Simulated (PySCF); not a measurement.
# Löwdin shares of the frontier orbitals

Compound: [WH(CO)5]-, C5HO5W (charge -1 and singlet state).
Geometry (PBE0-D3(BJ)/def2-SVP, Å), atoms numbered from 1 in this order:
```
atom  x, y, z in Å
W1     0.0104   -0.0054    0.1196
H2    -0.0069   -0.0168    1.9538
C3     0.0164   -0.0040   -1.8997
O4     0.0164   -0.0090   -3.0622
C5     2.0530    0.0038    0.2808
O6     3.2010    0.0083    0.4084
C7    -2.0340   -0.0151    0.2599
O8    -3.1828   -0.0198    0.3772
C9     0.0019    2.0320    0.3267
O10   -0.0034    3.1741    0.4985
C11    0.0198   -2.0437    0.3126
O12    0.0238   -3.1873    0.4752
```

Level of theory: PySCF 2.14.0, density-fitted response routines, TDDFT PBE0/def2-SVPD, vertical, gas phase, core orbitals frozen in the response, def2 core potentials past Kr. Spin–orbit coupling is left out. The geometry's basis has no diffuse functions, a weakness for an anion.

Frontier orbitals with the atoms that hold most of them (Löwdin shares over 4%, at most four atoms):

| orbital | ε (eV) | atoms |
| --- | --- | --- |
| LUMO+2 | 2.68 | C7 12%, C5 12%, H2 12%, C11 10% |
| LUMO+1 | 2.57 | C11 23%, C9 23%, O12 16%, O10 16% |
| LUMO | 2.57 | C7 23%, C5 23%, O8 16%, O6 16% |
| HOMO | -2.16 | W1 48%, C3 11%, C9 9%, C11 9% |
| HOMO-1 | -2.18 | W1 48%, C3 11%, C5 9%, C7 9% |
| HOMO-2 | -2.64 | W1 45%, C7 8%, C11 8%, C5 8% |
| HOMO-3 | -3.57 | H2 39%, W1 33%, C11 4%, C9 4% |

Within 0.005 eV of a neighbour in this list lie LUMO/LUMO+1.

Problem. The HOMO–LUMO gap is 4.73 eV. Where does the response calculation put the lowest singlet, and from which orbitals?

Solution. S1 is at 3.22 eV (f = 0.0000), 1.51 eV below the gap, made of HOMO→LUMO/LUMO+1 (≥56%), HOMO-1→LUMO/LUMO+1 (≥40%). 

For S1 the Löwdin share of tungsten is 48% in HOMO and at most 16% in LUMO+1.

Next come S2 at 3.28 eV (f 0.0000), HOMO-1→LUMO/LUMO+1 (≥56%), HOMO→LUMO/LUMO+1 (≥40%); S3 at 3.44 eV (f 0.0002), HOMO→LUMO/LUMO+1 (≥65%), HOMO-1→LUMO/LUMO+1 (≥32%); S4 at 3.48 eV (f 0.0059), HOMO-1→LUMO/LUMO+1 (≥63%), HOMO→LUMO/LUMO+1 (≥31%); S5 at 3.54 eV (f 0.0036), HOMO→LUMO+2 (78%), HOMO-2→LUMO/LUMO+1 (21%).

Orbitals of the list HOMO-3 to LUMO+2 that lie within 0.01 eV of each other are written together with a slash and their weights summed (≥ marks a lower bound); for degenerate orbitals outside that list single weights are arbitrary.

Löwdin shares depend on the basis, the more so with diffuse functions.

The run took 95 s wall (grids of density and orbitals included) on Arm Neoverse V1, one thread (shared host), and the process peaked at 1.1 GiB of memory.
